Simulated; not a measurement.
A nucleus of charge 94.2 with 92 electrons, configuration [Rn] 5f6.

Method: Dirac Kohn-Sham, LDA (Slater exchange, Perdew-Wang correlation), spin-unpolarised, spherical densities, finite nucleus; open shells are shared between the two j in proportion to 2j + 1; Fermi nuclear charge, rms radius 5.8948 fm; computed with a radial shooting solver on a logarithmic mesh with Libxc functionals.

Energy parts (hartree):
| part | energy |
|---|---|
| total | -29818.0998 |
| kinetic | 36921.0456 |
| electron-nucleus | -77297.6091 |
| Hartree | 11043.3092 |
| exchange-correlation | -484.8455 |

Orbitals (lengths in bohr, moments of r in powers of bohr; r(max) is where P^2 peaks):
orbital     occ.  eigenvalue (hartree)      <r>    r(max)      <r^2>       <r^4>
1s1/2          2             -4499.318  0.01320  0.007794  0.0002454   1.734e-07
2s1/2          2             -848.4608  0.05455   0.04687   0.003598  0.00002322
2p1/2          2             -820.0798  0.04398   0.03318   0.002461  0.00001314
2p3/2          4             -661.9799  0.05451   0.04241   0.003623  0.00002582
3s1/2          2             -216.1982   0.1422    0.1324    0.02329   0.0008251
3p1/2          2             -203.0072   0.1332    0.1223    0.02084   0.0006946
3p3/2          4             -166.3592   0.1522    0.1406    0.02693    0.001135
3d3/2          4             -145.1674   0.1310    0.1078    0.02014   0.0007136
3d5/2          6             -137.8219   0.1365    0.1127    0.02175   0.0008203
4s1/2          2             -56.19642   0.3083    0.2943     0.1075     0.01656
4p1/2          2             -50.16276   0.3060    0.2897     0.1067     0.01671
4p3/2          4             -40.48443   0.3432    0.3251     0.1338     0.02607
4d3/2          4             -30.79861   0.3388    0.3123     0.1323     0.02694
4d5/2          6             -29.03095   0.3498    0.3224     0.1408     0.03042
4f5/2          6             -16.27275   0.3366    0.2722     0.1325     0.03107
4f7/2          8             -15.80254   0.3420    0.2766     0.1366     0.03294
5s1/2          2             -13.02122   0.6372    0.6071     0.4542      0.2892
5p1/2          2             -10.62161   0.6605    0.6226     0.4902      0.3428
5p3/2          4              -8.24938   0.7406    0.6953     0.6159      0.5423
5d3/2          4              -4.71568   0.8241    0.7470     0.7718      0.9003
5d5/2          6              -4.36303   0.8524    0.7707     0.8259       1.033
6s1/2          2              -2.39513    1.410     1.289      2.222       7.105
6p1/2          2              -1.69813    1.574     1.404      2.787       11.53
6p3/2          4              -1.32001    1.819     1.608      3.718       20.61
5f5/2    2.57143              -0.68268    1.333    0.9755      2.195       10.61
5f7/2    3.42857              -0.64277    1.376    0.9958      2.350       12.33

The highest occupied level is 5f7/2 at -17.491 eV. The density falls to 0.001 e/bohr^3 at r = 3.70 bohr.

Cost: the run behind this took 0.26 s of wall time on one thread (processor not recorded).
